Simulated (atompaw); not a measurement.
## Logarithmic derivatives: scandium, PAW (atompaw)

atompaw 4.2.0.5 input, output lines left out:

```
Sc 21
GGA-PBE scalarrelativistic loggrid 1500 logderivrange -6 5 276
4 4 3 0 0 0
4 1 0
3 2 1
0 0 0
c
c
v
v
c
v
v
v
2
1.90 1.60 1.80 1.50
n
n
y
0.45
n
bloechl besselshape
3 1 ultrasoft
```

The phase is arctan(r·u′/u) with u = r·R(r), unwrapped; energies in Ry, scanned from -6 to 5 Ry. A pole is an energy at which the radial function vanishes at the test radius. The pseudo phase is shifted by a multiple of π to meet the all-electron one at the reference energy, and phase errors are pseudo minus all-electron; the curves can meet again beyond the range given. Levels narrower than the energy grid can be missing from the lists of poles.

```csv
channel,radius (bohr),reference energy (Ry),"poles, all-electron","poles, pseudo",unbroken range about the reference energy with phases within 0.05 rad,phase error 1 Ry above the reference energy (rad)
s,1.90,-0.31,-3.56,-3.56,the whole range,-0.000
p,1.90,-0.11,-1.79,-1.79,the whole range,-0.000
d,1.90,-0.24,0.90,"0.90, 4.97",below 2.8,-0.000
```

Phases in the p channel:

```json
{"E (Ry)": "-6.00", "all-electron": "1.309", "pseudo": "1.309"}
{"E (Ry)": "-5.52", "all-electron": "1.288", "pseudo": "1.288"}
{"E (Ry)": "-5.04", "all-electron": "1.260", "pseudo": "1.260"}
{"E (Ry)": "-4.56", "all-electron": "1.219", "pseudo": "1.219"}
{"E (Ry)": "-4.08", "all-electron": "1.152", "pseudo": "1.152"}
{"E (Ry)": "-3.60", "all-electron": "1.014", "pseudo": "1.014"}
{"E (Ry)": "-3.12", "all-electron": "0.572", "pseudo": "0.572"}
{"E (Ry)": "-2.64", "all-electron": "-0.869", "pseudo": "-0.869"}
{"E (Ry)": "-2.16", "all-electron": "-1.433", "pseudo": "-1.433"}
{"E (Ry)": "-1.68", "all-electron": "-1.597", "pseudo": "-1.597"}
{"E (Ry)": "-1.20", "all-electron": "-1.681", "pseudo": "-1.681"}
{"E (Ry)": "-0.72", "all-electron": "-1.738", "pseudo": "-1.738"}
{"E (Ry)": "-0.24", "all-electron": "-1.788", "pseudo": "-1.788"}
{"E (Ry)": "0.24", "all-electron": "-1.837", "pseudo": "-1.837"}
{"E (Ry)": "0.72", "all-electron": "-1.892", "pseudo": "-1.892"}
{"E (Ry)": "1.20", "all-electron": "-1.961", "pseudo": "-1.961"}
{"E (Ry)": "1.68", "all-electron": "-2.054", "pseudo": "-2.054"}
{"E (Ry)": "2.16", "all-electron": "-2.193", "pseudo": "-2.193"}
{"E (Ry)": "2.64", "all-electron": "-2.421", "pseudo": "-2.422"}
{"E (Ry)": "3.12", "all-electron": "-2.815", "pseudo": "-2.818"}
{"E (Ry)": "3.60", "all-electron": "-3.373", "pseudo": "-3.378"}
{"E (Ry)": "4.08", "all-electron": "-3.853", "pseudo": "-3.857"}
{"E (Ry)": "4.56", "all-electron": "-4.142", "pseudo": "-4.146"}
```

Run time: the atompaw run behind this took 15 s (wall time) on one thread (processor not recorded).
